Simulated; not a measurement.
All-electron atom: Cn IV in [Rn] 5f14 6d8 7s1 (not the ground configuration). Method: scalar-relativistic Kohn-Sham, BLYP, spin-polarised, spherical densities, finite nucleus; open shells are filled with parallel spins first (spin-orbit coupling, left out, can overturn this in heavy ions); Fermi nuclear charge, rms radius 6.07 fm (estimated from 0.836 A^(1/3) + 0.57 fm); computed with a radial shooting solver on a logarithmic mesh with Libxc functionals.

Unscreened Slater integrals over Kohn-Sham orbitals (eV). They are taken over the spin-up orbitals.

| integral | value |
|---|---|
| F0(7s,7s) | 11.498 |
| F0(7s,6d) | 12.835 |
| G2(7s,6d) | 4.4643 |
| F0(7s,6p) | 13.742 |
| G1(7s,6p) | 1.7336 |
| F0(7s,5f) | 14.550 |
| G3(7s,5f) | 0.70194 |
| F0(6d,6d) | 15.441 |
| F2(6d,6d) | 8.3186 |
| F4(6d,6d) | 5.6169 |
| F0(6d,6p) | 17.506 |
| F2(6d,6p) | 8.7431 |
| G1(6d,6p) | 9.8788 |
| G3(6d,6p) | 6.2539 |
| F0(6d,5f) | 19.163 |
| F2(6d,5f) | 5.8480 |
| F4(6d,5f) | 2.9331 |
| G1(6d,5f) | 1.9385 |
| G3(6d,5f) | 1.7776 |
| G5(6d,5f) | 1.4464 |
| F0(6p,6p) | 21.124 |
| F2(6p,6p) | 11.600 |
| F0(6p,5f) | 24.757 |
| F2(6p,5f) | 10.021 |
| G2(6p,5f) | 4.7333 |
| G4(6p,5f) | 3.8029 |
| F0(5f,5f) | 34.599 |
| F2(5f,5f) | 17.670 |
| F4(5f,5f) | 11.805 |
| F6(5f,5f) | 8.7840 |

Derived for the open shells (J is the average intra-shell exchange parameter used in DFT+U). 6d: Racah B = F2/49 - 5 F4/441 = 0.1061 eV, C = 35 F4/441 = 0.4458 eV, C/B = 4.20, F4/F2 = 0.675, J = (F2 + F4)/14 = 0.9954 eV.

Cost: the calculation behind this needed 0.5 s of wall time on one thread (processor not recorded).
